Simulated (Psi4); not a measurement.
H₈N₃Si₃, charge +1, singlet, geometry from GFN2-xTB (a state made from the parent by changing its charge); BHHLYP/STO-3G (Psi4).

Here is a job for Psi4.
```
memory 2 GB

molecule mol {
1 1
  N     0.622998   -1.540362    0.082508
  Si    1.739642   -0.325330   -0.188978
  N     1.114053    1.225504   -0.168911
  Si   -0.602852    1.733003    0.009285
  N    -1.496396    0.255264   -0.127573
  Si   -1.160190   -1.396052    0.273509
  H     0.950289   -2.494756    0.133325
  H     3.130920   -0.594439   -0.434348
  H     1.747636    2.003855   -0.284121
  H    -0.887524    2.576302   -1.144453
  H    -0.674031    2.357173    1.327842
  H    -2.470034    0.410446   -0.340960
  H    -1.738564   -2.265472   -0.742995
  H    -1.415671   -1.738631    1.670112
}

set basis sto-3g
set reference rks

energy('bhhlyp')
print_variables()
```

It wrote (shortened):

```
   => Loading Basis Set <=

    Name: STO-3G
    Role: ORBITAL
    Keyword: BASIS

         ---------------------------------------------------------
                                   SCF
               by Justin Turney, Rob Parrish, Andy Simmonett
                          and Daniel G. A. Smith
                              RKS Reference
         ---------------------------------------------------------

  ==> Geometry <==

    Molecular point group: c1
    Full point group: C1

    Geometry (in Angstrom), charge = 1, multiplicity = 1:

       Center              X                  Y                   Z               Mass
    ------------   -----------------  -----------------  -----------------  -----------------
         N            0.612941088639    -1.538474648360     0.083894491525    14.003074004430
         SI           1.729585088639    -0.323442648360    -0.187591508475    27.976926534650
         N            1.103996088639     1.227391351640    -0.167524508475    14.003074004430
         SI          -0.612908911361     1.734890351640     0.010671491525    27.976926534650
         N           -1.506452911361     0.257151351640    -0.126186508475    14.003074004430
         SI          -1.170246911361    -1.394164648360     0.274895491525    27.976926534650
         H            0.940232088639    -2.492868648360     0.134711491525     1.007825032230
         H            3.120863088639    -0.592551648360    -0.432961508475     1.007825032230
         H            1.737579088639     2.005742351640    -0.282734508475     1.007825032230
         H           -0.897580911361     2.578189351640    -1.143066508475     1.007825032230
         H           -0.684087911361     2.359060351640     1.329228491525     1.007825032230
         H           -2.480090911361     0.412333351640    -0.339573508475     1.007825032230
         H           -1.748620911361    -2.263584648360    -0.741608508475     1.007825032230
         H           -1.425727911361    -1.736743648360     1.671498491525     1.007825032230

  Running in c1 symmetry.

  Rotational constants: A =      0.07591  B =      0.07100  C =      0.03798 [cm^-1]
  Rotational constants: A =   2275.71080  B =   2128.57746  C =   1138.48022 [MHz]
  Nuclear repulsion =  458.306941526864534

  Charge       = 1
  Multiplicity = 1
  Electrons    = 70
  Nalpha       = 35
  Nbeta        = 35

  ==> Algorithm <==

  SCF Algorithm Type is DF.
  DIIS enabled.
  MOM disabled.
  Fractional occupation disabled.
  Guess Type is SAD.
  Energy threshold   = 1.00e-06
  Density threshold  = 1.00e-06
  Integral threshold = 1.00e-12

  ==> Primary Basis <==

  Basis Set: STO-3G
    Blend: STO-3G
    Number of shells: 32
    Number of basis functions: 50
    Number of Cartesian functions: 50
    Spherical Harmonics?: true
    Max angular momentum: 1

  ==> DFT Potential <==

   => LibXC <=

    Version 7.1.2
    S. Lehtola, C. Steigemann, M. J. T. Oliveira, and M. A. L. Marques,  SoftwareX 7, 1–5 (2018) (10.1016/j.softx.2017.11.002)

   => Composite Functional: BHANDHLYP <=

    BHandHLYP Hyb-GGA Exchange-Correlation Functional

    A. D. Becke,  J. Chem. Phys. 98, 1372 (1993) (10.1063/1.464304)
    Defined through Gaussian implementation.

    Deriv               =              1
    GGA                 =           TRUE
    Meta                =          FALSE

    Exchange Hybrid     =           TRUE
    MP2 Hybrid          =          FALSE

   => Exchange Functionals <=

    0.5000         Becke 88

   => Exact (HF) Exchange <=

    0.5000               HF

   => Correlation Functionals <=

    1.0000   Lee, Yang & Parr

   => LibXC Density Thresholds  <==

    XC_HYB_GGA_XC_BHANDHLYP:  1.00E-15

   => Molecular Quadrature <=

    Radial Scheme          =       TREUTLER
    Pruning Scheme         =           NONE
    Nuclear Scheme         =       TREUTLER

    Blocking Scheme        =         OCTREE
    BS radius alpha        =              1
    Pruning alpha          =              1
[...]
    Keyword: DF_BASIS_SCF

  ==> Integral Setup <==

  SCF_SUBTYPE=INCORE selected. In-core MEM_DF algorithm will be used.
  Using in-core AOs.

  ==> MemDFJK: Density-Fitted J/K Matrices <==

    J tasked:                   Yes
    K tasked:                   Yes
    wK tasked:                   No
    Algorithm:                 Core
    Schwarz Cutoff:           1E-12
    Mask sparsity (%):       7.8400
    Fitting Condition:        1E-10

   => Auxiliary Basis Set <=

  Basis Set: (STO-3G AUX)
    Blend: DEF2-UNIVERSAL-JKFIT
    Number of shells: 237
    Number of basis functions: 759
    Number of Cartesian functions: 904
    Spherical Harmonics?: true
    Max angular momentum: 4

  Minimum eigenvalue in the overlap matrix is 2.7421686784E-01.
  Reciprocal condition number of the overlap matrix is 1.2319144054E-01.
    Using symmetric orthogonalization.

  ==> Pre-Iterations <==

  SCF Guess: Superposition of Atomic Densities via on-the-fly atomic UHF (no occupation information).

   -------------------------
    Irrep   Nso     Nmo
   -------------------------
     A         50      50
   -------------------------
    Total      50      50
   -------------------------

  ==> Iterations <==

                           Total Energy        Delta E     RMS |[F,P]|

   @DF-RKS iter SAD: -1021.74652199376487   -1.02175e+03   0.00000e+00
   @DF-RKS iter   1: -1025.06891477298927   -3.32239e+00   8.40737e-03 DIIS/ADIIS
   @DF-RKS iter   2: -1025.13096834631983   -6.20536e-02   6.55260e-03 DIIS/ADIIS
   @DF-RKS iter   3: -1025.19687212006829   -6.59038e-02   8.79902e-04 DIIS/ADIIS
   @DF-RKS iter   4: -1025.19816819287234   -1.29607e-03   1.74450e-04 DIIS/ADIIS
   @DF-RKS iter   5: -1025.19821368761700   -4.54947e-05   5.67377e-05 DIIS
   @DF-RKS iter   6: -1025.19821916689739   -5.47928e-06   2.37620e-06 DIIS
   @DF-RKS iter   7: -1025.19821918533694   -1.84396e-08   1.35637e-06 DIIS
   @DF-RKS iter   8: -1025.19821918805951   -2.72257e-09   6.27002e-07 DIIS
  Energy and wave function converged.

  ==> Post-Iterations <==

   Electrons on quadrature grid:
      Ntotal   =   69.9999822707 ; deviation = -1.773e-05

    Orbital Energies [Eh]
    ---------------------

    Doubly Occupied:

[...]
    Virtual:

[...]
    Final Occupation by Irrep:
              A
    DOCC [    35 ]
    NA   [    35 ]
    NB   [    35 ]

  @DF-RKS Final Energy: -1025.19821918805951

   => Energetics <=

    Nuclear Repulsion Energy =            458.3069415268645344
    One-Electron Energy =               -2321.0883831928313157
    Two-Electron Energy =                 882.0788199432951160
    DFT Exchange-Correlation Energy =     -44.4955974653880233
    Empirical Dispersion Energy =           0.0000000000000000
    VV10 Nonlocal Energy =                  0.0000000000000000
    Total Energy =                      -1025.1982191880595110

Computation Completed

Properties will be evaluated at   0.000000,   0.000000,   0.000000 [a0]

Properties computed using the SCF density matrix

 Multipole Moments:

 ------------------------------------------------------------------------------------
     Multipole            Electronic (a.u.)      Nuclear  (a.u.)        Total (a.u.)
 ------------------------------------------------------------------------------------

 L = 1.  Multiply by 2.5417464519 to convert [e a0] to [Debye]
 Dipole X            :          2.6670957           -1.3493300            1.3177657
 Dipole Y            :         -0.4941184            0.2532535           -0.2408650
 Dipole Z            :         -0.2704453            0.1860150           -0.0844303
 Magnitude           :                                                    1.3422558

 ------------------------------------------------------------------------------------

  Variable Map:
  ----------------------------------------------------------------------------
[...]
  Array Variable Map:
  ----------------------------------------------------------------------------
[...]
[...]
```
